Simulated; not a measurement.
The same group exchange along the group O, S, Se, Te.

Calculated with an electronic-structure code (gas phase, PBE0-D4/def2-TZVP geometries, no zero-point term in ΔE). CBS: MP2 limit from def2 TZ/QZ plus the TZ coupled-cluster correction, frozen cores. This one scheme is used for every species. def2 core potentials past Kr. For Se, Te outer-core shells are correlated without core-valence functions, which leaves a few kJ/mol of doubt a bond. Scalar relativity is left out up to krypton. Each species was taken in one conformer, which may not be the lowest.

```json
{"reaction": "`C#CCO` + CH₃NH₂ → `C#CCCN` + H₂O", "CCSD/CBS(def2) (kJ/mol)": "-69"}
{"reaction": "`C#CCS` + CH₃NH₂ → `C#CCCN` + H₂S", "CCSD/CBS(def2) (kJ/mol)": "-33"}
{"reaction": "`C#CC[SeH]` + CH₃NH₂ → `C#CCCN` + H₂Se", "CCSD/CBS(def2) (kJ/mol)": "-24"}
{"reaction": "`C#CC[TeH]` + CH₃NH₂ → `C#CCCN` + H₂Te", "CCSD/CBS(def2) (kJ/mol)": "-7"}
```

Task: Give the CCSD(T)/CBS values in the same order. (Best estimate.)

Result: Computed: -70, -33, -23, -5 kJ/mol.

Largest T1 diagnostic: 0.012, for `C#CCO`.

Wall-clock times of runs on species here (3 to 12 atoms): PBE0-D4/def2-TZVP relaxation (10 runs), 0.6 to 29 s each; PBE0-D4/def2-TZVP vibrational analysis (9 runs), 0.8 s to 2.6 min each. They ran on 2 to 4 threads of various AMD EPYC and Arm Neoverse processors (where recorded). Some hosts were shared with other jobs. The program was a development build.
